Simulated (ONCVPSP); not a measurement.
# Which change was made? (Po, ONCV)

| Property | Result |
| --- | --- |
| Element | polonium (Po) |
| Generator | ONCVPSP 4.0.1 |
| Type | optimised norm-conserving Vanderbilt (ONCV) |
| Functional | PBE |
| Relativity | scalar-relativistic |
| Frozen core | [Xe] 4f14 |
| Valence charge | 16 |
| Reference configuration | 5d10 6s2 6p4 |
| Partial waves | 6s: rc 1.60 bohr, ncon 5, nbas 9, qcut 3.1 1/bohr, 1 projector; 6p: rc 2.45 bohr, ncon 4, nbas 8, qcut 2.8 1/bohr, 3 projectors, debl 2.5 Ha; 5d: rc 1.60 bohr, ncon 3, nbas 8, qcut 9.9 1/bohr, local |
| Local potential | the d channel |
| Core correction | Teter function fitted to the true core (icmod 2), fcfact 0.55 |

Cutoffs, loose and tight: the cutoffs (Ha) at which the residual kinetic energy of the hardest occupied pseudo-wave falls to 1 and 0.1 mHa per electron. They do not see the model core or the augmentation charge, which bear on the density cutoff. Test errors are all-electron minus pseudo excitation energies from the reference, over the configurations 5d10 6s2 6p3; 5d10 6s2 6p2; 5d10 6s2 6p1; 5d9 6s2 6p5; variants that change the core or the reference have their own tests.

The base gives: outcome: generated; cutoff, loose: 82 Ha; cutoff, tight: 94 Ha; bound ghosts: s; GHOST(+) flags above zero: p; largest test error (meV): -143.

Q: After one change the result is: outcome: failed: optimize: ERROR ps0norm > uunorm, code will stop. Which change was it?
A. p: rc 1.88
B. non-relativistic
C. all radii but the core radius scaled by about 1.31 (s 2.10, p 3.22, d 2.10 bohr)

A: B. The others give: all radii but the core radius scaled by about 1.31 (s 2.10, p 3.22, d 2.10 bohr) → outcome: generated; cutoff, loose: 37 Ha; cutoff, tight: 49 Ha; bound ghosts: s; GHOST(+) flags above zero: p; largest test error (meV): -186 | p: rc 1.88 → outcome: generated; cutoff, loose: 82 Ha; cutoff, tight: 94 Ha; bound ghosts: s, p; GHOST(+) flags above zero: p; largest test error (meV): -195.

Cost: 4 timed runs behind this (1 unconverged or failed) lasted 0.29 to 3.8 s of wall time each, on one thread (processor not recorded).
